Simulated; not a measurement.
Fm, configuration [Rn] 5f11 7s2 7p1 (not the ground configuration).

All-electron calculation, Dirac Kohn-Sham, BLYP, spin-unpolarised, spherical densities, point nucleus; open shells fill j = l - 1/2 first. Program: a radial shooting solver on a logarithmic mesh with Libxc functionals.

Energy parts (hartree):
| part | energy |
|---|---|
| total | -34924.5446 |
| kinetic | 45303.5530 |
| electron-nucleus | -92502.1360 |
| Hartree | 12836.7543 |
| exchange-correlation | -562.7160 |

Orbitals (lengths in bohr, moments of r in powers of bohr; r(max) is where P^2 peaks):
orbital  occ.  eigenvalue (hartree)    r(max)  small-component weight
1s1/2       2             -5239.905  0.006885                1.56e-01
2s1/2       2             -1011.155   0.04243                3.74e-02
2p1/2       2             -976.9444   0.02950                3.75e-02
2p3/2       4             -761.6793   0.03955                3.05e-02
3s1/2       2             -261.9378    0.1205                1.30e-02
3p1/2       2             -246.5106    0.1110                1.29e-02
3p3/2       4             -195.8232    0.1307                1.08e-02
3d3/2       4             -172.4713   0.09983                1.07e-02
3d5/2       6             -162.7536    0.1049                1.03e-02
4s1/2       2             -69.98961    0.2672                4.86e-03
4p1/2       2             -62.89713    0.2625                4.76e-03
4p3/2       4             -49.13616    0.2999                3.95e-03
4d3/2       4             -38.19908    0.2864                3.74e-03
4d5/2       6             -35.76191    0.2967                3.55e-03
4f5/2       6             -21.34808    0.2475                3.21e-03
4f7/2       8             -20.67117    0.2519                3.13e-03
5s1/2       2             -16.25456    0.5435                1.69e-03
5p1/2       2             -13.33989    0.5548                1.58e-03
5p3/2       4              -9.76966    0.6291                1.28e-03
5d3/2       4              -5.56849    0.6656                1.06e-03
5d5/2       6              -5.04081    0.6887                9.95e-04
5f5/2       6              -0.45101    0.8137                5.42e-04
5f7/2       5              -0.37533    0.8308                5.14e-04
6s1/2       2              -2.41322     1.136                4.15e-04
6p1/2       2              -1.53892     1.229                3.33e-04
6p3/2       4              -0.97240     1.443                2.31e-04
7s1/2       2              -0.21077     2.956                4.88e-05
7p1/2       1              -0.08123     3.775                2.56e-05
7p3/2       0              -0.04761     4.697                1.61e-05

The highest occupied level is 7p1/2 at -2.210 eV. The density falls to 0.001 e/bohr^3 at r = 5.29 bohr. Summed over all electrons, <r^2> = 101.9 bohr^2, which gives a Langevin (diamagnetic) susceptibility term of -80.7 x 10^-6 cm^3/mol.

The calculation behind this took 0.26 s on one thread (processor not recorded).
